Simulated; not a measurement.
Mn(S2COMe)3 (C6H9MnO3S6), relaxed as a quintet with UKS r2SCAN-D4/def2-SVP, starting from the GFN2-xTB geometry. Force threshold 0.03 eV/Å.

The charge 0 quintet is spin-contaminated (final ⟨S²⟩ up to 6.14, 6.00 for a pure state).

Start:

```xyz
25

Mn   -0.2215   -0.4309    0.1603
S    -0.4006   -0.1271    2.5037
C     1.1836    0.4977    2.5815
O     1.6315    0.7980    3.7754
C     2.9481    1.3120    3.8919
S     2.0721    0.6978    1.1718
H     3.1080    1.4798    4.9542
H     3.6732    0.5938    3.5018
H     3.0443    2.2468    3.3346
S    -2.7342   -0.8877   -0.4603
C    -2.7355    0.7891   -0.5418
O    -3.8703    1.3968   -0.7806
C    -3.8919    2.8130   -0.8478
S    -1.2692    1.6391   -0.3286
H    -4.9292    3.0849   -1.0289
H    -3.5409    3.2460    0.0920
H    -3.2547    3.1677   -1.6613
S     0.6456   -2.5909    0.2724
C     0.8662   -2.4078   -1.3971
O     1.2362   -3.4431   -2.1042
C     1.4215   -3.2771   -3.5018
S     0.6065   -0.8604   -2.0356
H     1.7301   -4.2489   -3.8781
H     0.4895   -2.9611   -3.9758
H     2.1914   -2.5273   -3.6978
```

```json
{"step": "1", "energy (eV)": "-108801.7008", "largest force component (eV/Å)": "0.791", "SCF passes": "52"}
{"step": "2", "energy (eV)": "-108801.8005", "largest force component (eV/Å)": "0.824", "SCF passes": "32"}
{"step": "3", "energy (eV)": "-108801.8320", "largest force component (eV/Å)": "0.345", "SCF passes": "30"}
{"step": "4 (rejected)", "energy (eV)": "-108801.8246", "largest force component (eV/Å)": "0.449", "SCF passes": "34"}
{"step": "5", "energy (eV)": "-108801.8555", "largest force component (eV/Å)": "0.090", "SCF passes": "31"}
{"step": "6 (rejected)", "energy (eV)": "-108801.8529", "largest force component (eV/Å)": "0.164", "SCF passes": "32"}
{"step": "7", "energy (eV)": "-108801.8579", "largest force component (eV/Å)": "0.049", "SCF passes": "26"}
{"step": "8", "energy (eV)": "-108801.8592", "largest force component (eV/Å)": "0.021", "SCF passes": "31"}
```

Force components are those of the run's own axes.

End:

```csv
atom,x (Å),y (Å),z (Å)
Mn1,-0.243,-0.433,0.217
S2,-0.420,-0.277,2.589
C3,1.152,0.420,2.552
O4,1.635,0.748,3.742
C5,2.937,1.330,3.830
S6,1.991,0.655,1.105
H7,3.107,1.508,4.898
H8,3.693,0.641,3.424
H9,2.974,2.274,3.265
S10,-2.755,-0.863,-0.223
C11,-2.712,0.811,-0.427
O12,-3.850,1.428,-0.707
C13,-3.869,2.847,-0.869
S14,-1.237,1.691,-0.269
H15,-4.912,3.104,-1.088
H16,-3.536,3.346,0.054
H17,-3.215,3.149,-1.702
S18,0.490,-2.704,0.251
C19,0.799,-2.428,-1.402
O20,1.254,-3.439,-2.113
C21,1.505,-3.256,-3.512
S22,0.502,-0.878,-2.046
H23,1.864,-4.226,-3.873
H24,0.577,-2.969,-4.030
H25,2.268,-2.478,-3.664
```

By distances, no bond broke or formed. The bond that changes most is Mn1–S6, from 2.75 to 2.64 Å (atoms count from 1).

No frequencies were taken in this run, so the end may be a saddle point.

It took 37 s on 2 threads of AMD EPYC 7R13 on a shared host and a share (18 GiB) of an NVIDIA H100 80GB HBM3, peak host memory 1.1 GiB.
